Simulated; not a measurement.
## Reading a saddle point

A first-order saddle point of CH6AlFS, closed shell, PBE0-D4/def2-TZVP, with one imaginary mode of 918i cm⁻¹:

```xyz
10
angstrom
Al 0.0464 -0.0368 0.5407
S 1.7339 1.1591 -0.6948
C -1.5431 -0.3885 -0.5049
F 0.0451 0.6043 2.0687
H 1.7636 -0.3198 -0.1505
H 1.2611 -1.2221 0.4401
H 2.2976 1.5772 0.4526
H -2.1255 0.5268 -0.6436
H -1.2905 -0.7785 -1.4947
H -2.1887 -1.1216 -0.0134
```

Basis: def2-TZVPP and def2-QZVPP; cores frozen in the correlated methods. Extrapolation: Hartree–Fock as exp(−7.88 √X), correlation as X^−2.97.

(1) Which contacts change along the imaginary mode, and what lies on either side? (Judge from chemistry; the calculation decides.)

(2) Which side is lower, and how far does the saddle lie above each? (Judge from chemistry; the value comes from the calculation.)

T1 diagnostic: at most 0.012.

Results:

(1) The calculation gives: The step is CH₄AlFS ([CH3][Al]([F])[SH]) + H₂ → CH₄AlF ([CH3][AlH][F]) + H₂S (still joined by a long Al–S bond), with the molecules in contact on both sides. Shortening one way: Al1–H6, S2–H5; lengthening the same way: Al1–S2, H5–H6.
| pair | one side (Å) | saddle (Å) | other side (Å) |
| --- | --- | --- | --- |
| Al1–H6 | 2.46 | 1.70 | 1.59 |
| S2–H5 | 3.18 | 1.58 | 1.34 |
| Al1–S2 | 2.18 | 2.41 | 2.56 |
| H5–H6 | 0.75 | 1.19 | 3.26 |

(2) Computed: The side with Al1–S2, H5–H6 short is lower by 54.5 kJ/mol; the saddle lies 120.2 kJ/mol above it and 65.7 kJ/mol above the other (CCSD(T) at an estimated basis limit (MP2 extrapolated from triple and quadruple zeta, plus CCSD(T) − MP2 in triple zeta); electronic energies).

Labels in which every atom is bracketed show which atoms are joined, not bond orders.

For scale, one of the runs: CCSD(T)/def2-TZVPP, 230 basis functions, launched by `dft run in.yaml --threads 4 --pin off --events-out ev --progress --plain --max-ram 9574MiB`. Hardware: 4 CPU threads of an Arm Neoverse V2, shared host. Wall time 70 s; peak host memory 3.8 GiB.
